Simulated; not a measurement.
Reactions of C₃H₈OZn (`CC(C)[O][ZnH]`).

Isolated molecules relaxed with PBE0-D4/def2-TZVP; ΔE leaves out vibrations. CBS: MP2 limit from def2 TZ/QZ plus the TZ coupled-cluster correction, frozen cores. This one scheme is used for every species, atoms too. For atomizations the MP2-based limit and the directly extrapolated one differ by several kJ/mol either way, and by 10 to 25 for some Ge, Se and Sn compounds, so smaller differences from it don't rank the levels. DFT in def2-TZVPP. Open shells (•) are unrestricted, without spin–orbit coupling. Spin–orbit coupling would lower the free atoms: a little for C, O. Scalar relativity is left out up to krypton. One conformer a species, not always the lowest. Close contacts that the SMILES don't draw, and that count in the energies: O···B 1.68 Å in `BCO`; Zn···N 2.48 Å in `NC[CH2][ZnH]`.

```
                                                               reaction  CCSD(T)/CBS(def2) (kcal/mol)
`CC(C)[O][ZnH]` + `FB1OC[SiH]1Cl` → `CC(C)[O][Zn][Cl]` + `FB1OC[SiH2]1`                          -8.5
                    `CC(C)[O][ZnH]` + `BCO` → `O[CH2][ZnH]` + `BOC(C)C`                             ?
                                 `CC(C)[O][ZnH]` → `[ZnH2]` + `CC(C)=O`                          29.4
             `CC(C)[O][ZnH]` + `COC(C)C` → `CC(C)[O][Zn][O]C(C)C` + CH₄                         -29.6
      `CC(C)[O][ZnH]` + `CB(C)[SiH3]` → `C[B](C)[ZnH]` + `CC(C)O[SiH3]`                          -5.8
                         `CC(C)[O][ZnH]` → 3 C• + 8 H• + O• + Zn (atom)                        1111.8
    `CC(C)[O][ZnH]` + `NB(F)[SiH2]Cl` → `Cl[SiH2][ZnH]` + `CC(C)OB(N)F`                             ?
                                   `CC(C)[O][ZnH]` → `C[CH](C)[Zn][OH]`                             ?
                    `CC(C)[O][ZnH]` + `BOCF` → `FC[O][ZnH]` + `BOC(C)C`                          -8.6
                  `CC(C)[O][ZnH]` + `BCCN` → `NC[CH2][ZnH]` + `BOC(C)C`                         -22.7
```

Q: Fill in the missing values. (An estimate is asked.)

A: the program gave: `CC(C)[O][ZnH]` + `BCO` → `O[CH2][ZnH]` + `BOC(C)C`: -14.0 kcal/mol; `CC(C)[O][ZnH]` + `NB(F)[SiH2]Cl` → `Cl[SiH2][ZnH]` + `CC(C)OB(N)F`: -24.7 kcal/mol; `CC(C)[O][ZnH]` → `C[CH](C)[Zn][OH]`: -8.9 kcal/mol.

Largest T1 diagnostic: 0.017, for Zn (atom).

Wall times of runs on species here (3 to 23 atoms): PBE0-D4/def2-TZVPP single point (23 runs), 0.25 to 8 s each on 2 to 4 threads, plus one NVIDIA H100 GPU for 3 of the runs; PBE0-D4/def2-TZVP relaxation (23 runs), 0.85 s to 2.8 min each on 2 to 4 threads, plus one NVIDIA H100 GPU for 3 of the runs; CCSD(T)/def2-TZVPP single point (13 runs), 0.55 s to 17 min each on 2 to 4 threads, plus one NVIDIA H100 GPU for one of the runs; PBE0-D4/def2-TZVP vibrational analysis (19 runs), 1.7 s to 5.4 min each on 2 to 4 threads, plus one NVIDIA H100 GPU for 2 of the runs. They ran on various AMD EPYC and Arm Neoverse processors (where recorded). Some hosts and some GPUs were shared with other jobs. The program was a development build.
